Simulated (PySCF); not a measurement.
Bonds (- single, = double, # triple, : aromatic): C1#C2 1.203 Å, C2-Si3 1.852 Å, Si3-O4 1.608 Å, O4-Si5 1.627 Å, Si3-S6 2.146 Å, S6-C7 1.822 Å. C1 carries H8; Si3 carries H9; Si5 carries H10, H11, H12; C7 carries H13, H14, H15. Stereochemistry as in C#C[Si@@H](O[SiH3])SC.

Geometry: GFN2-xTB; GIAO shifts from PySCF 2.14.0 with density-fitted response routines, gas phase, non-relativistic, averaged over equivalent atoms.

At revPBE/cc-pVDZ (150 basis functions, 35 s wall time on 1 thread of an Arm Neoverse V1, shared host):
```csv
atoms,δ (ppm)
C1,87.9
C2,78.9
C7,12.7
Si3,-36.7
Si5,-40.6
O4,33.0
H9,5.75
H10/H11/H12,5.31
H13/H14/H15,1.96
H8,1.88
```

Referencing at the same level of theory: 13C (195.00 ppm), 29Si (401.93 ppm), 1H (31.77 ppm) vs TMS; 17O (341.15 ppm) vs H2O.

Estimate the result of repeating the calculation with revPBE/ANO-RCC-VDZP.

## Answers


| atoms | δ at revPBE/ANO-RCC-VDZP | change |
| --- | --- | --- |
| C1 | 88.1 | +0.2 |
| C2 | 81.1 | +2.2 |
| C7 | 11.8 | -0.9 |
| Si3 | -51.1 | -14.4 |
| Si5 | -70.5 | -29.9 |
| O4 | 41.5 | +8.5 |
| H9 | 5.84 | +0.09 |
| H10/H11/H12 | 5.45 | +0.14 |
| H13/H14/H15 | 2.14 | +0.18 |
| H8 | 2.75 | +0.87 |

Chemical shifts δ = σref − σ; TMS for 13C (σ = 186.29 ppm), 29Si (σ = 377.68 ppm), 1H (σ = 31.82 ppm); 17O (σ = 330.21 ppm) against H2O, all at this level.

The largest change is at Si5 (silicon bonded to O, 3 H). Cost: 150 basis functions, 2.7 min wall time on 1 thread of an Arm Neoverse V1, shared host. The order of the carbon signals is the same at both levels.

Experimental scales use liquid or dissolved standards, which lie at an offset from isolated H2O (liquid H2O: subtract about 36 ppm).
